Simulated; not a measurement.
Input (RI-MP2/cc-pV(Q+d)Z):
A basis named .json is the Basis Set Exchange file of that set.

Input:
```yaml
crystal:
  periodic: [false, false, false]
  atoms:
    - {symbol: C, position_ang: [-2.42378440, 0.00527456, 0.16041090]}
    - {symbol: C, position_ang: [-1.07798555, 0.30311103, 0.19688414]}
    - {symbol: C, position_ang: [0.02692804, -0.53967825, 0.33311347]}
    - {symbol: Cl, position_ang: [1.62681265, 0.10845838, -0.28493447]}
    - {symbol: H, position_ang: [-3.16491006, 0.78839470, 0.26682218]}
    - {symbol: H, position_ang: [-2.78352010, -1.01914476, 0.18235962]}
    - {symbol: H, position_ang: [-0.82792627, 1.36565531, 0.17773636]}
    - {symbol: H, position_ang: [-0.03040735, -1.59094188, 0.07451663]}
basis:
  gaussian:
    orbitals: cc-pV_Q+d_Z.json
    fitting: {mean_field: def2-universal-jkfit, correlation: cc-pVQZ-RIFIT.json}
total_charge: -1
magnetization: {spin_polarized: false}
correlation: {method: mp2, electrons: outside_noble_gas}
```

End of the output:

```
integrals: 0.44 GiB planned
425 factors; integrals over basis functions are off by at most 3.8e0 eV
mean field: 1.05 GiB planned
mean field evaluation 1: about -15655.7500 eV, gradient 2.7e1 eV
mean field evaluation 2: about -15657.5994 eV, gradient 1.4e1 eV
mean field evaluation 4: about -15658.1691 eV, gradient 1.3e0 eV
mean field evaluation 8: about -15658.1787 eV, gradient 1.3e-6 eV
mean field -15658.17874487 eV, -575.4274553793 hartree, gradient 1.3e-6 eV, S^2 0.000000; 0 other end points of the search recorded, 0 dependent functions left out
8 core orbitals not correlated
774 factors; their error is unknown
reference -15658.17874487 eV, -575.4274553793 hartree; 12, 12 occupied and 329, 329 virtual orbitals, 774 factors
second order -20.52608777 eV of doubles, -0.00000000 eV of singles
Total energy: -15678.70483265 eV, -576.1817751919 hartree
```
